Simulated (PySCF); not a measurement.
CH₆OSi₂. Atoms are numbered in the order given.

```xyz
10

O      2.3327     0.3869    -0.2546
C      1.5865     0.0821     0.6462
Si    -0.0561    -0.8959     0.3129
Si    -1.6412     0.6483    -0.4880
H      1.8191     0.3959     1.7051
H     -0.5312    -1.5240     1.5827
H      0.2212    -1.9462    -0.7067
H     -2.9370    -0.0344    -0.7740
H     -1.1243     1.2787    -1.7362
H     -1.8663     1.7078     0.5391
```

Geometry: B3LYP-D3(BJ)/def2-SVP. The values are those of a single conformer.

Computed with PBE/def2-TZVP (PySCF).

Atomic charges (e):

| atom | Löwdin | Mulliken | IAO | meta-Löwdin |
|---|---|---|---|---|
| O1 | 0.14 | -0.20 | -0.34 | ? |
| C2 | -0.42 | 0.03 | 0.02 | 0.08 |
| Si3 | 0.16 | 0.10 | 0.36 | 0.27 |
| Si4 | 0.11 | 0.02 | 0.27 | ? |
| H5 | 0.10 | 0.08 | 0.10 | 0.07 |
| H6 | -0.02 | -0.02 | -0.09 | ? |
| H7 | -0.01 | 0.00 | -0.07 | ? |
| H8 | -0.02 | -0.01 | -0.08 | -0.05 |
| H9 | -0.02 | 0.00 | -0.08 | -0.05 |
| H10 | -0.02 | -0.01 | -0.08 | -0.06 |

**Question.** What belongs in the gaps? (Estimate from the structure and the level; the computed values follow.)

**Answer.** 
- O1, meta-Löwdin: -0.33
- Si4, meta-Löwdin: 0.18
- H6, meta-Löwdin: -0.06
- H7, meta-Löwdin: -0.05

Computed Mayer and Wiberg (Löwdin basis) orders of the bonds:
```json
[
 {"bond": "O1–C2", "Mayer": "2.07", "Wiberg": "2.81"},
 {"bond": "C2–Si3", "Mayer": "0.92", "Wiberg": "1.13"},
 {"bond": "Si3–Si4", "Mayer": "0.96", "Wiberg": "1.15"},
 {"bond": "C2–H5", "Mayer": "0.87", "Wiberg": "0.89"},
 {"bond": "Si3–H6", "Mayer": "0.92", "Wiberg": "0.92"},
 {"bond": "Si3–H7", "Mayer": "0.93", "Wiberg": "0.92"},
 {"bond": "Si4–H8", "Mayer": "0.93", "Wiberg": "0.96"},
 {"bond": "Si4–H9", "Mayer": "0.94", "Wiberg": "0.96"},
 {"bond": "Si4–H10", "Mayer": "0.94", "Wiberg": "0.96"}
]
```
